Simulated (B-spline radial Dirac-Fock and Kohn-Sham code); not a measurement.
## Rn⁵⁺: photoemission with 1720 eV photons

System: Rn⁵⁺, configuration [Xe] 4f14 5d10 6s2 6p1.

The computed values come from a radial atomic solver: independent-particle photoionisation in a Dirac-Hartree-Slater potential with a Latter tail, all multipoles, thresholds from Dirac-Fock ΔSCF. The asymmetry parameter β is from the dipole term alone. Kinetic energies are from the vacuum level. Open shells are spread statistically over j, without multiplet splitting.

```
  subshell  electrons  binding (eV)  kinetic (eV)  σ (kb)     β
   N1 (4s)          2        1164.9         555.1    23.8  1.73
N2 (4p1/2)          2        1021.1         698.9    25.1  1.25
N3 (4p3/2)          4         863.8         856.2    80.0  1.26
N4 (4d3/2)          4         631.4        1088.6     110  1.02
N5 (4d5/2)          6         602.1        1117.9     162  1.18
N6 (4f5/2)          6         296.3        1423.7     124  1.03
N7 (4f7/2)          8         289.5        1430.5     157  1.03
   O1 (5s)          2         281.3        1438.7    6.97  1.80
O2 (5p1/2)          2         227.1        1492.9    6.90  1.58
O3 (5p3/2)          4         194.4        1525.6    18.4  1.50
O4 (5d3/2)          4         113.5        1606.5    17.7  1.25
O5 (5d5/2)          6         109.1        1610.9    25.3  1.35
   P1 (6s)          2         77.03        1643.0    1.46  1.81
P2 (6p1/2)       0.33         64.17        1655.8   0.216  1.62
P3 (6p3/2)       0.67         58.54        1661.5   0.563  1.54
```

Branching ratios of the spin-orbit partners (statistical value in brackets): 4p 3.18 (2.00), 4d 1.46 (1.50), 4f 1.27 (1.33), 5p 2.66 (2.00), 5d 1.43 (1.50), 6p 2.60 (2.00).

Run: 6.9 s of CPU time on 1 thread of Intel(R) Xeon(R) Platinum 8488C (shared host), peak memory 0.44 GiB.
